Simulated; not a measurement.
A geometry optimisation was started from the structure below. CH5NSi2 (intended: SMILES [SiH3]C1=N[SiH2]1), H7 moved onto C2; pre-relaxed with PBE0/def2-TZVP. The geometry shown is the pre-relaxed one.

```xyz
9

Si    -1.0978    -0.2089    -0.4521
C     -0.3716     0.4941     1.1788
N      0.9105     0.4853     1.1110
Si     1.2337    -0.1983    -0.5130
H     -1.8747    -1.4734    -0.3161
H     -1.9097     0.7463    -1.2579
H     -0.8621     0.8714     2.0862
H      1.9684     0.7525    -1.3893
H      2.0033    -1.4690    -0.4475
```
Charge 0, spin multiplicity 1.

Problem. Does this structure survive relaxation with frozen-core MP2/def2-TZVP, restricted, and what comes out?

Solution. After 5 energy evaluations the energy has fallen by 0.30 kcal/mol and it keeps the bonding that the shown geometry already has, which is not the intended one, SMILES C1=N[SiH2][SiH2]1. The end point (Cs): minimum.

Final geometry:
Distances (Å): Si1–C2 1.919, Si1–Si4 2.339, Si1–H5 1.482, Si1–H6 1.482, C2–N3 1.302, C2–H7 1.096, N3–Si4 1.800, Si4–H8 1.479, Si4–H9 1.479; angles (°): C2–Si1–Si4 69.3, C2–Si1–H5 115.3, C2–Si1–H6 115.3, Si4–Si1–H5 121.7, Si4–Si1–H6 121.7, H5–Si1–H6 108.3, Si1–C2–N3 109.3, Si1–C2–H7 131.8, N3–C2–H7 118.9, C2–N3–Si4 102.8, Si1–Si4–N3 78.5, Si1–Si4–H8 120.6, Si1–Si4–H9 120.6, N3–Si4–H8 112.2, N3–Si4–H9 112.2, H8–Si4–H9 108.8.

The intended structure (SMILES [SiH3]C1=N[SiH2]1) lies 12.1 kcal/mol higher at this level. Bonds are judged by distance (1.2 times the sum of covalent radii, 1.32 for bridging hydrogen, 1.5 where pieces are held stiffly; atoms across a flat four-ring of two O, N, S or halogen bridges, and doubly bridged s-block atoms, are not joined).
